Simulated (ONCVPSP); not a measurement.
# At: one change to an ONCV potential, before and after

ONCVPSP 4.0.1 input, shortened (lines: element, Z, core and valence counts, functional; n l f; lmax; l rc ep ncon nbas qcut; lloc lpopt rc5 dvloc0; l nproj debl; icmod fcfact rcfact), PBE, scalar-relativistic:

```
  At 85.00   13    2        4      upf
    1    0    2.00
    2    0    2.00
    2    1    6.00
    3    0    2.00
    3    1    6.00
    3    2   10.00
    4    0    2.00
    4    1    6.00
    4    2   10.00
    4    3   14.00
    5    0    2.00
    5    1    6.00
    5    2   10.00
    6    0    2.00
    6    1    4.50
    2
    0    1.80    0.00    3    6    3.30
    1    2.35    0.00    3    6    3.70
    2    2.35    0.44    5    8    3.90
    4    5    1.65    0.00
    0    2    0.70
    1    3    2.30
    2    2    0.40
    0    0.00    0.00
```

In the s channel the program set the typed energies aside and used -0.863, 0.250 Ha.

All-electron outer shells of the reference configuration (PBE, scalar-relativistic, ld1.x):

| shell | level (eV) | outermost node (bohr) | outermost maximum (bohr) |
| --- | --- | --- | --- |
| 5p | -121.17 | 0.46 | 0.82 |
| 5d | -43.95 | 0.49 | 0.97 |
| 6s | -23.49 | 0.93 | 1.70 |
| 6p | -10.45 | 1.07 | 2.16 |

Change: fully relativistic. In the s channel the program set the typed energies aside and used -0.858, 0.250 Ha.

Cutoffs: the cutoffs (Ha) at which the residual kinetic energy of the hardest occupied pseudo-wave falls to 1 and 0.1 mHa per electron; they do not see the model core or the augmentation charge, which bear on the density cutoff. Errors are all-electron minus pseudo energies relative to the spin-unpolarised reference configuration.

Task: How do hardness, ghosts and transferability respond?

Result: The potential gets neither clearly harder nor softer (24 Ha and 40 Ha → 24 Ha and 40 Ha); both files keep a bound ghost (d, s); of the 4 tests that both files solve, the error grows in 0 and shrinks in 2 by more than 15 % and 0.3 meV (median size 5.5 → 4.3 meV).

```csv
quantity,base,changed
"cutoff, loose",24 Ha,24 Ha
"cutoff, tight",40 Ha,40 Ha
loose cutoff by channel,"s 24 Ha, p 5.9 Ha","s 24 Ha, p 5.8 Ha"
bound ghosts,"d, s","d5/2, d3/2, s"
GHOST(+) flags under 300 eV,"p at 163.9 eV, d at 208.4 eV","p3/2 at 150.8 eV, p1/2 at 185.2 eV, d5/2 at 201.7 eV"
"error for 6s2 6p5, meV [ΔE -4.27 → -4.37 eV]",+1.0,-1.1
"error for 6s2 6p4, meV [ΔE 6.22 → 6.33 eV]",-4.1,-1.1
"error for 6s2 6p3, meV [ΔE 24.92 → 25.26 eV]",-29,-17
"error for 6s1 6p6, meV [ΔE 8.60 → 8.14 eV]",+6.9,+7.5
s: phases at 1.83 bohr within 0.05 rad from the reference energy up to (Ha; the scan ends near 5),4.7,4.6
```

 A true bound ghost makes a file unfit for plane-wave use even where its test errors are small: the radial tests pick states by their node count and pass the ghost by.

Timing: of two timed runs behind this, the shorter took 6.7 s of wall time and the longer 9.4 s, on one thread (processor not recorded).
